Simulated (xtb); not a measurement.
CH$_{2}$I, doublet, at a GFN2-xTB geometry.

Input for xtb:
```
$ xtb coord --gfn 1 --uhf 1 --json

# file coord
$coord
     -3.3304245415      -0.0346532686       0.1489323583  c
      0.5388895707       0.0058229265      -0.0145591682  i
     -4.3094521892       1.7148431401      -0.1009035327  h
     -4.2691476002      -1.8155390863      -0.0210545348  h
$end
```

Q: Give the dipole moment at the level GFN1-xTB (xtb).

A: 0.44 D

Q: What Mulliken charges in atom order does GFN1-xTB give?

A: C1 -0.09, I2 0.03, H3 0.03, H4 0.03

Q: Give the total energy at the level GFN1-xTB.

A: -7.0488 Eh
